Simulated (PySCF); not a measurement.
F5V, multiplicity 1. Atoms are numbered in the order given.

```xyz
6

V      0.0000     0.0000     0.0000
F      0.0000     0.0000     1.7317
F      0.0000     0.0000    -1.7317
F     -1.6966     0.0000     0.0000
F      0.8483     1.4693     0.0000
F      0.8483    -1.4693     0.0000
```
Charge 0, spin multiplicity 1.

Coordinates come from a B3LYP-D3(BJ)/def2-SVP optimisation. The multiplicity is an assumed one; other spin states were not compared. The isomer is the one that the SMILES or the coordinates give; other isomers of the formula were not compared.

Calculation: PBE/def2-TZVP (PySCF).

ESP charges are fitted to the potential on shells at 1.4 to 2.0 van der Waals radii. Atomic charges (e):

| atom | IAO | meta-Löwdin | Mulliken | Löwdin | ESP fit |
|---|---|---|---|---|---|
| V1 | 1.65 | 1.60 | 1.47 | 0.40 | 1.11 |
| F2 | -0.35 | -0.34 | -0.30 | -0.11 | -0.26 |
| F3 | -0.35 | -0.34 | -0.30 | -0.11 | -0.26 |
| F4 | -0.32 | -0.30 | -0.29 | -0.06 | -0.19 |
| F5 | -0.32 | -0.30 | -0.29 | -0.06 | -0.19 |
| F6 | -0.32 | -0.30 | -0.29 | -0.06 | -0.19 |
